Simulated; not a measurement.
Relaxation path of MoH4 (multiplicity 3). Level of theory: PBE0/def2-TZVP with def2 ECPs, unrestricted.

```xyz
5

Mo     0.0124    -0.0076     0.0304
H      1.8329     0.0191    -0.0447
H     -0.0447     1.8636     0.0384
H     -1.7946     0.0409     0.0037
H     -0.0059    -1.9159    -0.0279
```
Charge 0, spin multiplicity 3.

Energy above the end point at the optimiser's evaluations (trial steps that it rejected included):

(evaluation, kcal/mol): (1, 80.64); (2, 61.32); (3, 41.01); (4, 28.05); (5, 18.82); (6, 6.73); (7, 1.78); (8, 0.68); (9, 0.25); (10, 0.00); (11, 0.00); (12, 0.00)

Distances along the way (Å):

| evaluation | Mo1–H5 | Mo1–H3 | Mo1–H4 |
|---|---|---|---|
| 1 | 1.91 | 1.87 | 1.81 |
| 3 | 1.80 | 1.89 | 1.89 |
| 5 | 1.82 | 1.87 | 1.86 |
| 7 | 1.71 | 1.66 | 1.66 |
| 9 | 1.68 | 1.65 | 1.65 |
| 12 | 1.68 | 1.65 | 1.65 |

Outcome: the intended bonds are there, in a shape that is four-coordinate with largest angles of 115° and 115°; minimum (Cs). Spin–orbit coupling is left out, which matters for heavy atoms. No other multiplicity that converged ends lower. <S²> = 2.03.
